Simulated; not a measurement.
Harmonic frequencies (cm⁻¹) at PBE0-D4/def2-TZVP from the program: 112, 169, 329, 357, 404, 540, 618, 660, 702, 790, 834, 909, 1073, 1251, 1283, 1682, 2288, 3216.

Question: Which molecule is it?
A. `FC1=CO[SiH]1Cl`
B. `FCC#C[SiH3]`
C. `C[Se]CF`
D. `[BH2][GaH2]`

Answer: A.

Wall times of runs on species here: PBE0-D4/def2-TZVP vibrational analysis (4 runs), 33 s to 1.8 min each. They ran on 2 to 4 threads of various AMD EPYC, Arm Neoverse and Intel Xeon processors. Shared hosts; development build.
